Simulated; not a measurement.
`[SiH3]BCBr` + `CO[SiH](C)O` → `C[SiH](O)O[SiH3]` + `CBCBr`  (redistribution)

Gas-phase electronic energies from the program, PBE0-D4/def2-TZVP geometries. CCSD(T)/CBS adds triple-zeta CCSD(T) − MP2 to the extrapolated MP2 energy (def2 sets, frozen cores). Functionals use def2-TZVPP. B3LYP here is the variant with VWN-RPA as its local correlation; programs differ in this. For Br outer-core shells are correlated without core-valence functions, which leaves a few kJ/mol of doubt a bond. Scalar relativity is left out up to krypton. One conformer a species, not always the lowest. Close contacts that the SMILES don't draw, and that count in the energies: Br···B 2.29 Å in `[SiH3]BCBr`; Br···B 2.47 Å in `CBCBr`.

| level | ΔE (eV) | difference from CCSD(T)/CBS |
| --- | --- | --- |
| PBE-D4 | -2.01 | 0.28 |
| r2SCAN-D4 | -2.24 | 0.05 |
| PBE0-D4 | -2.12 | 0.17 |
| B3LYP-D4 | -2.26 | 0.03 |
| ωB97X-V | -2.22 | 0.07 |
| PBE | -2.01 | 0.28 |
| B3LYP | -2.27 | 0.02 |
| HF/def2-TZVPP | -2.54 | -0.25 |
| MP2/def2-TZVPP | -2.36 | -0.07 |
| CCSD/def2-TZVPP | -2.31 | -0.02 |
| CCSD(T)/def2-TZVPP | -2.25 | 0.04 |
| HF/def2-QZVPP | -2.56 | -0.27 |
| SCS-MP2/def2-QZVPP | -2.38 | -0.09 |
| HF/CBS(def2) | -2.56 | -0.27 |
| MP2/CBS(def2) | -2.39 | -0.10 |
| CCSD/CBS(def2) | -2.34 | -0.05 |
| CCSD(T)/CBS | -2.29 | 0 |

Largest T1 diagnostic among the species: 0.011.

In def2-TZVPP, CCSD(T) changes the Hartree–Fock value by +0.28 eV (the triples alone add +0.05 eV) and MP2 changes it by +0.18 eV. From PBE to PBE0 (25 % exact exchange), in def2-TZVPP and without D4, ΔE moves by −0.11 eV.

CCSD(T)/CBS has its own doubt, a few kJ/mol and more with outer-core shells, so smaller differences from it don't rank the levels.

Wall times of runs on species here (10 to 13 atoms): PBE-D4/def2-TZVPP single point (4 runs), 1.9 to 15 s each on 2 to 4 threads, plus one NVIDIA H100 GPU for 2 of the runs; PBE0-D4/def2-TZVP vibrational analysis, 2.1 min on 4 threads. They ran on various AMD EPYC and Arm Neoverse processors (where recorded). Some hosts and some GPUs were shared, so the times are rough. The program was a development build.
